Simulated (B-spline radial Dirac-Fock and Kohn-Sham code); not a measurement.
Binding energies of Bk⁴⁹⁺

System: Bk⁴⁹⁺, [Kr] 4d10 4f2; nuclear rms radius 5.8153 fm (A = 247).

The run's input, task.json:

```json
{"items": [{
  "Z": 97,
  "q": 49,
  "cfg": [[1, 0, 2], [2, 0, 2], [2, 1, 6], [3, 0, 2], [3, 1, 6], [3, 2, 10], [4, 0, 2], [4, 1, 6], [4, 2, 10], [4, 3, 2]],
  "A": 247,
  "rrms": 5.8153,
  "do": ["binding"]
}]}
```

Launch: `python xray_run.py task.json out`

Level of theory: Dirac-Fock (average of configuration) total-energy differences with a finite nucleus, the Breit interaction including its frequency dependence, and self-energy and vacuum-polarisation corrections; a B-spline atomic structure program. No correlation. Energies are counted from the vacuum level.

All terms are in eV, carry their sign (relaxation lowers the binding energy) and add up to the binding energy; ⟨r⟩ is the mean radius of the orbital in the initial state.

```
  subshell  −ε (Koopmans)  relaxation    Breit  self-energy  vacuum polarisation  binding energy  ⟨r⟩ (bohr)
    K (1s)       134872.1      -79.13  -579.32      -425.00               115.04        133903.7       0.013
   L1 (2s)        27779.8      -35.76   -75.38       -72.19                19.02         27615.4       0.052
L2 (2p1/2)        26891.5      -41.86  -124.02        -8.37                 2.73         26720.0       0.042
L3 (2p3/2)        21889.9      -34.84   -64.11        -6.78                -0.53         21783.6       0.053
   M1 (3s)         8900.8      -11.83   -16.27       -17.24                 4.56          8860.0       0.135
M2 (3p1/2)         8500.1      -13.18   -26.54        -2.50                 0.74          8458.6       0.126
M3 (3p3/2)         7302.8      -10.61   -13.26        -1.92                -0.16          7276.8       0.145
M4 (3d3/2)         6687.5      -13.37   -11.74         0.98                -0.18          6663.2       0.125
M5 (3d5/2)         6453.7      -12.46    -8.04         0.40                -0.17          6433.4       0.130
   N1 (4s)         3845.6       -2.19    -4.96        -5.31                 1.41          3834.6       0.279
N2 (4p1/2)         3660.8       -2.38    -7.90        -0.75                 0.23          3650.0       0.275
N3 (4p3/2)         3289.8       -1.82    -3.80        -0.60                -0.05               ?       0.304
N4 (4d3/2)         3000.6       -2.10    -3.22         0.27                -0.06          2995.5       0.294
N5 (4d5/2)         2929.2       -1.89    -2.12         0.10                -0.05          2925.2       0.302
 N6,7 (4f)         2592.7       -2.37    -0.60         0.23                -0.04          2589.9       0.277
```

Q: Which binding energy belongs in the row of N3 (4p3/2)?

A: 3283.5 eV, the sum of the terms in that row (to rounding).

For the deepest level, K (1s), the Breit terms make up -0.433 % of the binding energy, QED -0.231 % and orbital relaxation -0.059 %.

Going to the tabulated ground configuration of the next ion removes an electron from N6,7 (4f), computed at 2589.9 eV. NIST lists 2580 ± 120 eV as the ionisation energy of this species (theoretical), -9.88 eV from the computed value, within the stated uncertainty.
